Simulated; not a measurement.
Values are calculated unless marked as measured or tabulated.
The seaborgium ion Sg4+, 102 electrons, occupied as [Rn] 5f14 6d1 7s1 (not the ground configuration). Level of theory: scalar-relativistic Kohn-Sham, PBE, spin-unpolarised, spherical densities, finite nucleus; Fermi nuclear charge, rms radius 5.97 fm (estimated from 0.836 A^(1/3) + 0.57 fm) (a radial shooting solver on a logarithmic mesh with Libxc functionals).

Normalised radial functions P(r) = r R(r), r in bohr:

```
   r/bohr * 5p (the largest magnitude, 1.46, reaches the edge; | marks zero)
 0.001382                             *
 0.001888                             |*
 0.002559                             |*
 0.003467                             |*
 0.004737                             | *
  0.00642                             |  *
 0.008771                             |   *
  0.01189                             |     *
  0.01611                             |       *
  0.02201                             |        *
  0.02983                             |       *
  0.04075                             |   *
  0.05523                          *  |
  0.07485                  *          |
   0.1023                 *           |
   0.1386                            *|
   0.1878                             |             *
   0.2566                             |              *
   0.3477                        *    |
   0.4751  *                          |
   0.6438  *                          |
   0.8726               *             |
    1.192                         *   |
    1.616                             *
    2.189                             *
    2.991                             *
    4.054                             *
    5.538                             *
    7.506                             *
```

5p: eigenvalue -415.40 eV, 3 radial nodes at r = 0.0492, 0.140, 0.326 bohr, <r> = 0.579 bohr, 90 % of the charge inside 0.821 bohr.

The run behind this took 0.25 s of wall time on one thread (processor not recorded).
